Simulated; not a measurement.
Reaction (redistribution): `C[O][Mo]([F])([F])([F])([F])[O]C` + `CB(N)O` → `C[O][Mo]([OH])([F])([F])([F])[F]` + `COB(C)N`

Isolated molecules relaxed with PBE0-D4/def2-TZVP; ΔE leaves out vibrations. CBS: MP2 limit from def2 TZ/QZ plus the TZ coupled-cluster correction, frozen cores. This one scheme is used for every species. DFT in def2-TZVPP. def2 core potentials past Kr. For Mo outer-core shells are correlated without core-valence functions, which leaves a few kJ/mol of doubt a bond. Each species was taken in one conformer, which may not be the lowest.

`C[O][Mo]([F])([F])([F])([F])[O]C`:

Cartesian coordinates in Å:
```
C 0.771 1.223 2.452
O 0.340 0.433 1.384
Mo 0.155 0.430 -0.417
F 0.052 0.663 -2.260
F 0.966 2.106 -0.428
F -1.484 1.294 -0.299
F 1.844 -0.296 -0.668
O -0.626 -1.186 -0.649
C -1.079 -2.066 -1.634
H 1.521 0.670 3.022
H -0.084 1.452 3.092
H 1.204 2.147 2.058
H -2.121 -2.320 -1.432
H -0.992 -1.580 -2.611
H -0.467 -2.970 -1.610
```

`CB(N)O`:

```xyz
10

C     1.089    0.307   -0.411
B    -0.289   -0.259    0.114
N    -1.348    0.584    0.484
O    -0.515   -1.614    0.232
H     1.305   -0.063   -1.419
H     1.123    1.398   -0.450
H     1.915   -0.024    0.226
H    -2.226    0.226    0.818
H    -1.295    1.584    0.439
H     0.240   -2.139   -0.035
```

`C[O][Mo]([OH])([F])([F])([F])[F]`:

```xyz
12

C     1.135   -1.435    0.863
O    -0.060   -0.767    0.588
Mo   -0.739    0.737   -0.132
O    -0.273    0.129   -1.830
F    -1.089    2.317   -1.037
F    -1.349    1.584    1.390
F     0.929    1.474    0.243
F    -2.452    0.083   -0.273
H     1.919   -0.691    1.034
H     0.995   -2.055    1.750
H     1.393   -2.062    0.006
H    -0.411    0.687   -2.603
```

`COB(C)N`:

```xyz
13

C    -1.163    1.134   -0.981
O    -0.064    0.281   -1.162
B     0.507   -0.390   -0.105
C    -0.022   -0.252    1.374
N     1.600   -1.212   -0.425
H    -2.032    0.602   -0.580
H    -0.928    1.966   -0.309
H    -1.433    1.546   -1.955
H     0.547   -0.854    2.085
H    -1.072   -0.555    1.450
H     0.019    0.788    1.715
H     2.099   -1.750    0.258
H     1.943   -1.304   -1.365
```

Is it downhill or uphill in electronic energy at CCSD(T)/CBS, and by how much? (Estimate.)

Computed: Uphill: ΔE = +0.35 eV.

What do these levels give: PBE-D4, r2SCAN0-D4, BHLYP-D4, BLYP, r2SCANh, CCSD(T)/def2-SVP? (Best estimate.)

The calculation gave: PBE-D4 0.33, r2SCAN0-D4 0.32, BHLYP-D4 0.34, BLYP 0.36, r2SCANh 0.33, CCSD(T)/def2-SVP 0.45 eV.

Largest T1 diagnostic among the species: 0.024, so the coupled-cluster value is less sure than usual.

At CCSD(T), def2-SVP lies +0.11 eV from the extrapolated value and def2-TZVPP +0.00 eV. Leaving LDA and LC-ωPBE aside and taking each functional with its dispersion term where it has one, the values, not all of them listed here, spread over 0.08 eV, from ωB97M-V to B2PLYP.

Wall times of runs on species here (10 to 15 atoms): PBE-D4/def2-TZVPP single point (4 runs), 1.8 to 10 s each on 2 to 4 threads, plus one NVIDIA H100 GPU for 2 of the runs; LC-wPBE/def2-TZVPP single point (4 runs), 1.9 to 12 s each on 2 to 4 threads, plus one NVIDIA H100 GPU for 2 of the runs; wB97M-V/def2-TZVPP single point (4 runs), 7 to 16 s each on 2 to 4 threads, plus one NVIDIA H100 GPU for 2 of the runs; PBE0-D4/def2-TZVP vibrational analysis (4 runs), 2.1 to 3.5 min each on 2 to 4 threads, plus one NVIDIA H100 GPU for 2 of the runs. They ran on AMD EPYC 7R13 or Intel Xeon Platinum 8488C (where recorded). Some hosts and some GPUs were shared, so the times are rough. The program was a development build.
